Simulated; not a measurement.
A set of 12 reactions (ligand exchange), with CCSD(T)/CBS values in kJ/mol:

| reaction | ΔE |
| --- | --- |
| `CC[SiH2][SiH2]F` + CH₃SH → `CC[SiH2]SC` + `F[SiH3]` | -70.5 |
| `SC[CH2][SnH3]` + `O[SiH3]` → `[SiH3][O][SnH3]` + `CCS` | -59.3 |
| `BNC(=O)S` + `O[SiH2][GeH2][F]` → `BO[SiH2][GeH2][F]` + `NC(=O)S` | -7.2 |
| `C[NH][Al]([OH])[F]` + H₂S → `C[NH][Al]([OH])[SH]` + H–F | 72.9 |
| `[SiH3][CH2][AlH][SiH3]` + `[SiH3]S` → `[SiH3][CH2][AlH][S][SiH3]` + SiH₄ | -132.1 |
| `[NH2][Al]([OH])[SH]` + HBr → `[NH2][Al]([OH])[Br]` + H₂S | -52.2 |
| `O=C[SiH](O)O` + `CN[SiH2]F` → `CN([SiH2]F)[SiH](O)O` + `C=O` | -86.3 |
| `CO[SiH2][SiH3]` + `CSS` → `CSS[SiH2][SiH3]` + CH₃OH | 19.3 |
| `OB(F)[SiH2][SiH3]` + CH₃OH → `CO[SiH2]B(O)F` + SiH₄ | -84.8 |
| `[OH][Zr]([F])([F])[SeH]` + HCl → `[F][Zr]([F])([Cl])[SeH]` + H₂O | -24.6 |
| `C=C[SiH2][SiH3]` + H₂S → `C=C[SiH2]S` + SiH₄ | -61.7 |
| `N[Si@H](Cl)O[Si@@H](N)O` + HCl → `N[SiH](O)Cl` + `N[SiH](O)Cl` | 22.5 |

Isolated molecules relaxed with PBE0-D4/def2-TZVP; ΔE leaves out vibrations. CCSD(T)/CBS adds triple-zeta CCSD(T) − MP2 to the extrapolated MP2 energy (def2 sets, frozen cores). This one scheme is used for every species. DFT in def2-TZVPP. B3LYP here is the variant with VWN-RPA as its local correlation; programs differ in this. def2 core potentials past Kr. For Br, Ge, Se, Sn, Zr outer-core shells are correlated without core-valence functions, which leaves a few kJ/mol of doubt a bond. Scalar relativity is left out up to krypton. One conformer a species, not always the lowest.

Give the mean, mean absolute and largest difference (level minus CCSD(T)/CBS, kJ/mol) for: PBE-D4, r2SCAN-D4, PBE0-D4, ωB97X-V, ωB97M-V, B2PLYP, PBE, r2SCAN, PBE0, B3LYP, MP2/def2-TZVPP, CCSD/def2-TZVPP, HF/def2-QZVPP, MP2/CBS(def2). (Best estimate.)

The calculation gave: 
| level | mean | mean absolute | largest |
| --- | --- | --- | --- |
| PBE-D4 | 4.7 | 9.5 | 20.7 |
| r2SCAN-D4 | 1.0 | 2.7 | -4.8 |
| PBE0-D4 | 2.5 | 6.6 | 16.3 |
| ωB97X-V | 1.7 | 3.6 | 7.0 |
| ωB97M-V | -0.3 | 2.7 | 5.0 |
| B2PLYP | 1.3 | 4.7 | 10.2 |
| PBE | 6.6 | 10.5 | 21.2 |
| r2SCAN | 1.5 | 3.6 | -7.4 |
| PBE0 | 4.2 | 7.4 | 16.5 |
| B3LYP | 4.4 | 7.8 | 15.0 |
| MP2/def2-TZVPP | -3.2 | 4.3 | -10.1 |
| CCSD/def2-TZVPP | 2.2 | 3.7 | 9.2 |
| HF/def2-QZVPP | -1.9 | 11.9 | 28.5 |
| MP2/CBS(def2) | -4.8 | 5.4 | -12.7 |

The largest T1 diagnostic in the set is 0.016, for `BNC(=O)S` (customary mark 0.02).

CCSD(T)/CBS is a level of theory with its own doubt, and the functionals carry their triple-zeta basis error, so these figures describe this set and don't rank the functionals.

Wall times of runs on species here (2 to 15 atoms): PBE-D4/def2-TZVPP single point (41 runs), 0.2 to 9.5 s each on 2 to 4 threads, plus one NVIDIA H100 GPU for 3 of the runs; B97M-V/def2-TZVPP single point (28 runs), 0.45 to 33 s each on 2 to 4 threads; MP2/def2-QZVPP single point (31 runs), 4.3 to 48 s each on 2 to 4 threads, plus one NVIDIA H100 GPU for 4 of the runs; PBE0-D4/def2-TZVP vibrational analysis (28 runs), 0.8 s to 10 min each on 2 to 4 threads. They ran on various AMD EPYC, Arm Neoverse and Intel Xeon processors (where recorded). Some hosts and some GPUs were shared, so the times are rough. The program was a development build.
